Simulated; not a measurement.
Program: an electronic-structure code. Geometries: PBE0-D4/def2-TZVP. ΔE: electronic, gas phase. CBS: MP2 limit from def2 TZ/QZ plus the TZ coupled-cluster correction, frozen cores. Functionals use def2-TZVPP. One conformer a species, not always the lowest.

Consider the formal exchange of groups at a B–O bond: `CC(=O)OBCl` + `CCB(C)O` → `CCB(O)BCl` + `COC(C)=O`.

CCSD(T)/CBS gives +53.4 kcal/mol.

(1) Another level gave +54.8 kcal/mol. Which?
A. PBE-D4/def2-TZVPP
B. BHLYP/def2-TZVPP
C. PBE0/def2-TZVPP
D. RPA@PBE/def2-TZVPP

Largest T1 diagnostic among the species: 0.014.

## Answers

(1) B. BHLYP 54.8, PBE-D4 51.4, PBE0 53.0, RPA@PBE/def2-TZVPP 50.4 kcal/mol.

Leaving LDA and LC-ωPBE aside and taking each functional with its dispersion term where it has one, the values, not all of them listed here, spread over 4.4 kcal/mol, from revPBE-D4 to B97M-V. LDA lies +2.1 kcal/mol from PBE without D4. From PBE to PBE0 (25 % exact exchange), in def2-TZVPP and without D4, ΔE moves by +1.4 kcal/mol.

CCSD(T)/CBS has its own doubt, a few kJ/mol and more with outer-core shells, so smaller differences from it don't rank the levels.

Wall-clock times of runs on species here (10 to 14 atoms): revPBE-D4/def2-TZVPP single point (4 runs), 1.8 to 2.1 s each; CCSD(T)/def2-TZVPP single point (4 runs), 1.7 to 4.1 min each. They ran on 4 threads of various Arm Neoverse and Intel Xeon processors (where recorded). Some hosts were shared with other jobs. The program was a development build.
